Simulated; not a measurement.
A set of 12 reactions (group exchange), with CCSD(T)/CBS values in kJ/mol:

```
                                                                                               reaction      ΔE
                                     `[OH][Al]([Cl])[Cl]` + `C=CCC#N` → `N#[C][Al]([Cl])[Cl]` + `C=CCO`   153.0
                     `C[SiH2][Al]([CH3])[OH]` + `[BH2][GaH2]` → `C[BH][GaH2]` + `[CH3][Al]([OH])[SiH3]`   -13.3
                                                      `[CH3][ZnH]` + `CC1CO1` → `[ZnH][CH2]C1CO1` + CH₄   -11.0
                                               `CO[SiH](N)[SiH3]` + `CCF` → `CC(F)[SiH3]` + `CO[SiH2]N`    17.5
                                    `FC(F)(F)B(Cl)Cl` + `C#CO[SiH3]` → `[SiH3]OB(Cl)Cl` + `C#CC(F)(F)F`  -210.6
                                            `N[SiH2]C=S` + `CS[SiH](N)O` → `N[SiH2]S[SiH](N)O` + `CC=S`  -121.9
                              `C=CCB(C)F` + `[CH3][Al]([Cl])[Cl]` → `C=C[CH2][Al]([Cl])[Cl]` + `CB(C)F`     0.4
`[SiH3][O][Zn][O][SiH3]` + `[BH2][Al]([CH3])[CH3]` → `[CH3][Al]([CH3])[BH][SiH3]` + `[OH][Zn][O][SiH3]`   110.0
                                                 `C=[N][GaH][CH3]` + CH₃OH → `[CH3][GaH][CH2]O` + `C=N`    58.4
                                     `C=N[CH2][GeH3]` + `[F][GeH2][F]` → `[F][GeH]([F])[GeH3]` + `C=NC`   -45.7
                                                                  `BCBCl` + `C=CF` → `C=C(F)BCl` + `BC`    -2.2
                                    `C=C([SiH3])[SeH]` + `FC1=CC1Cl` → `C=C([SeH])[SiH2]F` + `ClC1C=C1`  -239.2
```

Calculated with an electronic-structure code (gas phase, PBE0-D4/def2-TZVP geometries, no zero-point term in ΔE). CCSD(T)/CBS is the MP2 limit (def2-TZVPP, def2-QZVPP) plus CCSD(T) − MP2 in def2-TZVPP, frozen cores. This one scheme is used for every species. DFT in def2-TZVPP. B3LYP here is the variant with VWN-RPA as its local correlation; programs differ in this. For Ga, Ge, Se outer-core shells are correlated without core-valence functions, which leaves a few kJ/mol of doubt a bond. Scalar relativity is left out up to krypton. One conformer a species, not always the lowest.

Task: Give the mean, mean absolute and largest difference (level minus CCSD(T)/CBS, kJ/mol) for: PBE-D4, r2SCAN-D4, PBE0-D4, B3LYP-D4, ωB97X-V, ωB97M-V, B2PLYP, PBE, PBE0, MP2/def2-TZVPP, CCSD/def2-TZVPP, HF/def2-QZVPP, SCS-MP2/def2-QZVPP, HF/CBS(def2). (An estimate is asked.)

Result: The calculation gave: 
```tsv
level	mean	mean absolute	largest
PBE-D4	0.3	11.3	32.0
r2SCAN-D4	-0.2	6.6	14.8
PBE0-D4	0.5	8.0	21.9
B3LYP-D4	1.4	4.9	13.7
ωB97X-V	1.6	3.3	14.0
ωB97M-V	-0.1	2.9	9.5
B2PLYP	1.5	3.5	6.9
PBE	0.7	11.2	32.1
PBE0	0.9	7.8	21.9
MP2/def2-TZVPP	0.3	4.4	7.7
CCSD/def2-TZVPP	1.2	1.7	5.6
HF/def2-QZVPP	4.8	9.1	36.9
SCS-MP2/def2-QZVPP	1.3	3.9	13.8
HF/CBS(def2)	4.8	9.2	37.2
```

The largest T1 diagnostic in the set is 0.016, for `[OH][Zn][O][SiH3]` (customary mark 0.02).

CCSD(T)/CBS is a level of theory with its own doubt, and the functionals carry their triple-zeta basis error, so these figures describe this set and don't rank the functionals.

Wall times of runs on species here (5 to 15 atoms): PBE-D4/def2-TZVPP single point (48 runs), 0.3 to 39 s each on 2 to 4 threads, plus one NVIDIA H100 GPU for 4 of the runs; B3LYP-D4/def2-TZVPP single point (48 runs), 0.4 to 57 s each on 2 to 4 threads, plus one NVIDIA H100 GPU for 4 of the runs; B97M-V/def2-TZVPP single point (37 runs), 1 to 17 s each on 2 to 4 threads, plus one NVIDIA H100 GPU for one of the runs; MP2/def2-QZVPP single point (38 runs), 5.5 to 52 s each on 2 to 4 threads, plus one NVIDIA H100 GPU for 3 of the runs; PBE0-D4/def2-TZVP relaxation (48 runs), 0.85 s to 4.6 min each on 2 to 4 threads, plus one NVIDIA H100 GPU for 6 of the runs; PBE0-D4/def2-TZVP vibrational analysis (37 runs), 1.7 s to 5 min each on 2 to 4 threads, plus one NVIDIA H100 GPU for 2 of the runs. They ran on various AMD EPYC, Arm Neoverse and Intel Xeon processors (where recorded). Some hosts and some GPUs were shared with other jobs. The program was a development build.
